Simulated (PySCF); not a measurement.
**Basis-set dependence of population analyses: `Fc1ccc(Cl)cc1`**

Species: C₆H₄ClF.
Atom-mapped SMILES: `[F:1][c:2]1[cH:3][cH:4][c:5]([Cl:6])[cH:7][cH:8]1` (hydrogens: H9 on C3; H10 on C4; H11 on C7; H12 on C8)

PBE0 throughout (PySCF), one geometry, spherical d and f functions. Isolated species at its PBE0-D3(BJ)/def2-SVP geometry, gas phase. Atoms taken as equivalent share a column and are averaged. The first 7 of 8 kinds of atom are listed.

Mulliken charges (e):

| basis | functions | F1 | C2 | C3/C8 | C4/C7 | C5 | Cl6 | H9/H12 |
| --- | --- | --- | --- | --- | --- | --- | --- | --- |
| STO-3G | 48 | -0.061 | +0.108 | -0.104 | -0.074 | +0.006 | -0.107 | +0.100 |
| pcSseg-0 | 84 | -0.357 | +0.265 | -0.218 | -0.153 | -0.320 | +0.103 | +0.265 |
| 6-31G | 84 | -0.321 | +0.301 | -0.185 | -0.117 | -0.349 | +0.158 | +0.202 |
| 6-31G* | 124 | -0.319 | +0.434 | -0.249 | -0.151 | -0.129 | +0.015 | +0.198 |
| cc-pVDZ | 136 | -0.160 | +0.154 | -0.026 | +0.104 | -0.185 | -0.072 | +0.031 |
| def2-SVP | 136 | -0.202 | +0.296 | -0.094 | +0.022 | 0.000 | -0.094 | +0.040 |
| pcSseg-1 | 163 | -0.270 | +0.337 | -0.162 | +0.058 | -0.247 | -0.080 | +0.123 |
| aug-cc-pVDZ | 224 | -0.595 | +0.265 | +0.724 | +0.632 | +0.047 | -0.286 | -0.554 |
| 6-311+G(2d,p) | 248 | -0.316 | +0.007 | +0.055 | -0.788 | +1.214 | +0.018 | +0.129 |
| def2-TZVP | 278 | -0.184 | +0.287 | -0.187 | -0.164 | +0.157 | -0.107 | +0.136 |
| cc-pVTZ | 300 | -0.154 | +0.268 | -0.182 | -0.107 | +0.044 | -0.115 | +0.134 |
| IGLO-III | 329 | -0.236 | +0.264 | -0.140 | -0.188 | +0.152 | +0.028 | +0.117 |

IAO charges (e):

```
        basis  functions      F1      C2   C3/C8   C4/C7      C5     Cl6  H9/H12
       STO-3G         48  -0.073  +0.149  -0.171  -0.133  -0.061  -0.015  +0.151
     pcSseg-0         84  -0.230  +0.260  -0.185  -0.143  -0.039  -0.025  +0.174
        6-31G         84  -0.246  +0.267  -0.183  -0.146  -0.024  -0.039  +0.176
       6-31G*        124  -0.253  +0.297  -0.184  -0.143  -0.023  -0.037  +0.168
      cc-pVDZ        136  -0.254  +0.296  -0.186  -0.148  -0.017  -0.034  +0.170
     def2-SVP        136  -0.254  +0.293  -0.183  -0.146  -0.018  -0.026  +0.167
     pcSseg-1        163  -0.260  +0.295  -0.185  -0.148  -0.023  -0.031  +0.172
  aug-cc-pVDZ        224  -0.267  +0.298  -0.186  -0.151  -0.014  -0.037  +0.174
6-311+G(2d,p)        248  -0.268  +0.298  -0.186  -0.150  -0.019  -0.032  +0.174
    def2-TZVP        278  -0.268  +0.302  -0.187  -0.150  -0.020  -0.030  +0.173
      cc-pVTZ        300  -0.265  +0.302  -0.188  -0.150  -0.018  -0.033  +0.173
     IGLO-III        329  -0.269  +0.299  -0.188  -0.151  -0.019  -0.026  +0.174
```

Hirshfeld charges (e):

```
        basis  functions      F1      C2   C3/C8   C4/C7      C5     Cl6  H9/H12
       STO-3G         48  -0.018  +0.076  -0.046  -0.021  +0.063  -0.140  +0.037
     pcSseg-0         84  -0.077  +0.089  -0.058  -0.049  +0.008  -0.032  +0.059
        6-31G         84  -0.087  +0.087  -0.057  -0.045  +0.011  -0.055  +0.063
       6-31G*        124  -0.076  +0.087  -0.058  -0.044  +0.016  -0.064  +0.061
      cc-pVDZ        136  -0.065  +0.083  -0.060  -0.048  +0.011  -0.041  +0.059
     def2-SVP        136  -0.074  +0.088  -0.061  -0.052  +0.012  -0.028  +0.059
     pcSseg-1        163  -0.076  +0.088  -0.061  -0.051  +0.009  -0.034  +0.061
  aug-cc-pVDZ        224  -0.080  +0.085  -0.062  -0.055  +0.002  -0.023  +0.066
6-311+G(2d,p)        248  -0.083  +0.083  -0.061  -0.053  -0.002  -0.023  +0.066
    def2-TZVP        278  -0.080  +0.085  -0.061  -0.052  +0.005  -0.029  +0.064
      cc-pVTZ        300  -0.076  +0.086  -0.061  -0.051  +0.007  -0.034  +0.063
     IGLO-III        329  -0.081  +0.085  -0.062  -0.057  +0.002  -0.011  +0.064
```

ESP-fitted charges (e):

```json
{"basis": "STO-3G", "functions": "48", "F1": "-0.096", "C2": "+0.339", "C3/C8": "-0.274", "C4/C7": "-0.056", "C5": "+0.121", "Cl6": "-0.182", "H9/H12": "+0.134"}
{"basis": "pcSseg-0", "functions": "84", "F1": "-0.262", "C2": "+0.591", "C3/C8": "-0.464", "C4/C7": "-0.016", "C5": "-0.036", "Cl6": "-0.114", "H9/H12": "+0.231"}
{"basis": "6-31G", "functions": "84", "F1": "-0.256", "C2": "+0.557", "C3/C8": "-0.440", "C4/C7": "+0.051", "C5": "-0.120", "Cl6": "-0.102", "H9/H12": "+0.215"}
{"basis": "6-31G*", "functions": "124", "F1": "-0.175", "C2": "+0.429", "C3/C8": "-0.398", "C4/C7": "+0.095", "C5": "-0.206", "Cl6": "-0.064", "H9/H12": "+0.196"}
{"basis": "cc-pVDZ", "functions": "136", "F1": "-0.180", "C2": "+0.429", "C3/C8": "-0.393", "C4/C7": "+0.093", "C5": "-0.211", "Cl6": "-0.053", "H9/H12": "+0.195"}
{"basis": "def2-SVP", "functions": "136", "F1": "-0.200", "C2": "+0.452", "C3/C8": "-0.390", "C4/C7": "+0.070", "C5": "-0.175", "Cl6": "-0.053", "H9/H12": "+0.194"}
{"basis": "pcSseg-1", "functions": "163", "F1": "-0.208", "C2": "+0.484", "C3/C8": "-0.429", "C4/C7": "+0.091", "C5": "-0.211", "Cl6": "-0.056", "H9/H12": "+0.211"}
{"basis": "aug-cc-pVDZ", "functions": "224", "F1": "-0.222", "C2": "+0.506", "C3/C8": "-0.430", "C4/C7": "+0.097", "C5": "-0.205", "Cl6": "-0.061", "H9/H12": "+0.208"}
{"basis": "6-311+G(2d,p)", "functions": "248", "F1": "-0.219", "C2": "+0.490", "C3/C8": "-0.426", "C4/C7": "+0.092", "C5": "-0.203", "Cl6": "-0.057", "H9/H12": "+0.211"}
{"basis": "def2-TZVP", "functions": "278", "F1": "-0.208", "C2": "+0.467", "C3/C8": "-0.406", "C4/C7": "+0.076", "C5": "-0.174", "Cl6": "-0.062", "H9/H12": "+0.203"}
{"basis": "cc-pVTZ", "functions": "300", "F1": "-0.197", "C2": "+0.444", "C3/C8": "-0.394", "C4/C7": "+0.076", "C5": "-0.171", "Cl6": "-0.066", "H9/H12": "+0.198"}
{"basis": "IGLO-III", "functions": "329", "F1": "-0.215", "C2": "+0.476", "C3/C8": "-0.412", "C4/C7": "+0.113", "C5": "-0.236", "Cl6": "-0.038", "H9/H12": "+0.201"}
```

Task: Which scheme is steadiest as the basis changes?

Result: Largest range over the bases for any column: Hirshfeld 0.13 e, IAO 0.20 e, ESP-fitted 0.36 e, Mulliken 1.56 e. Hirshfeld charges move least and Mulliken charges most, counted in e. Without the minimal STO-3G basis the ranges are Hirshfeld 0.05, IAO 0.04, ESP-fitted 0.20, Mulliken 1.56 e.

Task: How much do the charges still move between the two largest bases, cc-pVTZ and IGLO-III?

Result: At most, over all atoms: Mulliken 0.143 e, IAO 0.007 e, Hirshfeld 0.023 e, ESP-fitted 0.065 e.

Task: What do the same runs give for the total energy, the frontier levels and the dipole moment?

Result: 
```
        basis  energy (Eh)  HOMO (eV)  LUMO (eV)  μ (D)
       STO-3G    -781.3461      -4.89       2.11   1.80
     pcSseg-0    -789.2973      -7.32      -0.90   0.31
        6-31G    -790.4507      -7.05      -0.55   0.33
       6-31G*    -790.5409      -6.87      -0.49   0.55
      cc-pVDZ    -790.5943      -6.97      -0.70   0.41
     def2-SVP    -790.1802      -7.02      -0.77   0.20
     pcSseg-1    -790.5087      -7.17      -0.92   0.30
  aug-cc-pVDZ    -790.6139      -7.11      -0.95   0.29
6-311+G(2d,p)    -790.6728      -7.11      -0.95   0.24
    def2-TZVP    -790.7047      -7.07      -0.89   0.27
      cc-pVTZ    -790.6996      -7.05      -0.85   0.35
     IGLO-III    -790.7048      -7.06      -0.92   0.10
```

The dipole is fixed by the density alone, so its range of 1.70 D shows that the density itself changes with the basis, not only its division among atoms.

Time and hardware: 12 timed runs behind this (inputs of 12 atoms) needed 3.7 to 54 s of wall time each (median 15 s), on one thread (processor not recorded). For example: PBE0/STO-3G NMR shielding, 3.7 s; PBE0/6-31G NMR shielding, 7.4 s; PBE0/def2-SVP NMR shielding, 13 s; PBE0/6-311+G(2d,p) NMR shielding, 28 s; PBE0/def2-TZVP NMR shielding, 41 s; PBE0/IGLO-III NMR shielding, 54 s. Each time covers all that its run computed.
